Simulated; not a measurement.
Program: an electronic-structure code. Geometries: PBE0-D4/def2-TZVP. ΔE: electronic, gas phase. CCSD(T)/CBS adds triple-zeta CCSD(T) − MP2 to the extrapolated MP2 energy (def2 sets, frozen cores). Functionals use def2-TZVPP. Each species was taken in one conformer, which may not be the lowest.

Consider the formal exchange of groups at a B–Si bond: `NC[SiH2]BF` + `COC` → `COCBF` + `NC[SiH3]`.

```json
{"level": "PBE0-D4", "ΔE (kJ/mol)": "-24.1"}
{"level": "CCSD(T)/def2-TZVPP", "ΔE (kJ/mol)": "-27.8"}
{"level": "MP2/def2-QZVPP", "ΔE (kJ/mol)": "-31.2"}
{"level": "HF/CBS(def2)", "ΔE (kJ/mol)": "-32.3"}
```

Q: What does CCSD(T)/CBS give? (Best estimate.)

A: The calculation gave: -27.2 kJ/mol. The listed levels differ from it by 3.1, -0.6, -4.0, -5.1 kJ/mol.

Largest T1 diagnostic among the species: 0.012.

From PBE to PBE0 (25 % exact exchange), in def2-TZVPP and without D4, ΔE moves by −3.3 kJ/mol.

CCSD(T)/CBS has its own doubt, a few kJ/mol and more with outer-core shells, so smaller differences from it don't rank the levels.

Wall times of runs on species here (9 to 12 atoms): PBE0-D4/def2-TZVPP single point (4 runs), 1.1 to 2.4 s each; CCSD(T)/def2-TZVPP single point (4 runs), 17 s to 2.2 min each. They ran on 2 to 4 threads of various AMD EPYC and Arm Neoverse processors. The hosts were shared, so the times are rough. The program was a development build.
